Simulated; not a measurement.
Geometry optimisation, RKS B3LYP-D4/def2-SVP.

input.yaml

```yaml
crystal:
  periodic: [false, false, false]
  atoms:
    - { symbol: C, position_ang: [0.2195, 0.6746, 1.8285] }
    - { symbol: C, position_ang: [1.0883, 0.4022, 0.6508] }
    - { symbol: F, position_ang: [1.889, -0.6502, 0.964] }
    - { symbol: Ga, position_ang: [1.7476, -0.1708, -1.3941] }
    - { symbol: C, position_ang: [-0.5854, 0.2107, -1.6037] }
    - { symbol: Si, position_ang: [-0.9015, -1.5934, -1.3697] }
    - { symbol: H, position_ang: [0.7956, 1.0084, 2.7114] }
    - { symbol: H, position_ang: [-0.4062, -0.1549, 2.0506] }
    - { symbol: H, position_ang: [-0.4974, 1.5753, 1.5831] }
    - { symbol: H, position_ang: [1.7092, 1.2964, 0.4251] }
    - { symbol: H, position_ang: [-0.3904, 0.4335, -2.6331] }
    - { symbol: H, position_ang: [-1.4618, 0.7961, -1.2422] }
    - { symbol: H, position_ang: [-1.0172, -1.9041, 0.049] }
    - { symbol: H, position_ang: [-2.2021, -1.9531, -1.991] }
basis:
  gaussian: { orbitals: def2-SVP }
hamiltonian:
  xc: b3lyp
  dispersion: d4
relax:
  f_tol: 0.015
  max_steps: 40
```

Command:

```bash
$ dft run input.yaml --threads 2 --pin off --max-ram 3072MiB --backend cpu --events-out ev --progress --plain --runs-dir out
```

**Question.** Where does it end, and by what steps?

**Answer.** It did not converge within its limit. After 39 steps the energy has fallen by 4.814 eV; F3 moved furthest, 2.66 Å. Parted: C2–F3. Joined: F3–Si6.

| step | energy less start (eV) | largest force component (eV/Å) | accepted |
| --- | --- | --- | --- |
| 0 | 0.0000 | 2.837 | yes |
| 2 | -1.2892 | 1.318 | yes |
| 4 | -2.1938 | 1.097 | yes |
| 6 | -2.7227 | 1.636 | yes |
| 8 | -2.8631 | 0.744 | yes |
| 10 | -2.8866 | 0.090 | yes |
| 12 | -2.8957 | 0.108 | yes |
| 14 | -2.8986 | 0.051 | yes |
| 16 | -2.9013 | 0.119 | yes |
| 18 | -2.9049 | 0.394 | yes |
| 20 | -2.9270 | 0.278 | yes |
| 22 | -2.9778 | 0.441 | yes |
| 24 | -3.0781 | 0.363 | yes |
| 26 | -3.2590 | 0.564 | yes |
| 28 | -3.5582 | 1.309 | yes |
| 30 | -3.7469 | 0.427 | yes |
| 32 | -3.9137 | 0.862 | yes |
| 34 | -4.3475 | 1.067 | yes |
| 36 | -4.6195 | 0.555 | yes |
| 38 | -4.7499 | 1.052 | yes |
| 39 | -4.8137 | 0.490 | yes |

```xyz
14
Properties=species:S:1:pos:R:3
C 0.910 1.493 2.195
C 1.332 1.092 0.813
F 0.105 -2.319 -0.088
Ga 0.272 0.986 -0.699
C -0.827 -0.221 -1.885
Si -1.082 -1.932 -1.148
H 1.240 0.692 2.890
H -0.185 1.565 2.302
H 1.355 2.432 2.576
H 2.424 1.168 0.599
H -0.317 -0.266 -2.868
H -1.819 0.239 -2.056
H -2.369 -1.964 -0.401
H -1.052 -2.995 -2.200
```

Time of the run: 100 s on 2 threads of AMD EPYC 9R45 96-Core Processor (Zen 5) (shared host), peak memory 0.48 GiB.
